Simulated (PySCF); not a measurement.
Zero-point energy (kcal/mol) of eight silicon and germanium compounds: PBE-D3(BJ) beside B3LYP-D3(BJ), computed with PySCF for isolated molecules in the bases named; differences from unrounded values. The eight are the first of their class met in an unordered collection, after screening for sound electronic states; none was chosen by its value. Each level has its own optimised geometry.

```tsv
molecule	basis	B3LYP-D3(BJ)	PBE-D3(BJ)	difference
SiH₂Cl₂, SMILES Cl[SiH2]Cl	def2-TZVP	12.85	12.41	-0.44
chlorosilylformaldehyde (CH3ClOSi), SMILES O=C[SiH2]Cl	def2-SVP	23.00	22.20	-0.80
CH4ClFOSi, SMILES O([SiH](F)Cl)C	def2-SVP	35.15	34.13	-1.03
methoxymethyl(silyl)silane (C2H10OSi2), SMILES COC[SiH2][SiH3]	def2-SVP	69.92	67.80	-2.12
C₂H₇NOSi₂, SMILES O[SiH2]C1=NC[SiH2]1	def2-SVP	54.06	52.36	-1.69
CH₇ClOSi₂, SMILES [SiH3]CO[SiH2]Cl	def2-SVP	47.89	46.36	-1.53
Ge(H)2(F)(Et) (C2H7FGe), SMILES C[CH2][GeH2][F]	def2-SVP	52.08	50.72	-1.35
CH5ClO3Si, SMILES CO[Si](O)(O)Cl	def2-SVP	45.74	44.49	-1.25
```

PBE-D3(BJ) lies below B3LYP-D3(BJ) in 8 and above it in 0 of the eight; the mean signed difference is -1.28 and the largest -2.12 kcal/mol.
